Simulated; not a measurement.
Correlation energies of C$_{6}$H$_{12}$O (`C=COCCCC`) by basis set

```xyz
19

C    -2.4472    0.5384    1.8896
C    -1.1453    0.8119    1.8795
O    -0.1872    0.2643    1.1145
C    -0.5965   -0.7397    0.2036
C     0.5981   -1.2472   -0.5707
C     1.1434   -0.3075   -1.6405
C     1.8406    0.9377   -1.1153
H    -3.0834    1.0781    2.5769
H    -2.9103   -0.1966    1.2461
H    -0.7165    1.5576    2.5410
H    -1.0649   -1.5572    0.7664
H    -1.3546   -0.3269   -0.4764
H     0.2870   -2.1820   -1.0492
H     1.3886   -1.5119    0.1402
H     0.3227   -0.0172   -2.3075
H     1.8465   -0.8731   -2.2610
H     2.2626    1.5205   -1.9377
H     2.6589    0.6711   -0.4408
H     1.1574    1.5795   -0.5587
```

Charge 0, multiplicity 1. Geometry: relaxed with PBE0-D4/def2-TZVP. It is one conformer, not always the lowest. Frozen core, restricted reference, the Gaussian-basis code of the program. CBS rows extrapolate triple and quadruple zeta; past MP2 they add the triple-zeta difference.

```tsv
basis	HF (Eh)	MP2 corr.	CCSD corr.	(T)	CCSD(T) total
def2-TZVPP	-309.14614	-1.26124	-1.32348	-0.05451	-310.52413
def2-QZVPP	-309.16053	-1.34443	–	–	–
CBS(def2)	-309.16251	-1.40605	-1.46829	as TZ	-310.68531
```

Wall-clock times of runs on this molecule (19 atoms): MP2/def2-QZVPP single point, 9.5 s; PBE0-D4/def2-TZVPP single point, 12 s; PBE0-D4/def2-TZVP relaxation, 28 s; CCSD(T)/def2-TZVPP single point, 32 s. They ran on one NVIDIA H100 GPU, with 2 threads of AMD EPYC 7R13. The hosts and some GPUs were shared with other jobs. The program was a development build.
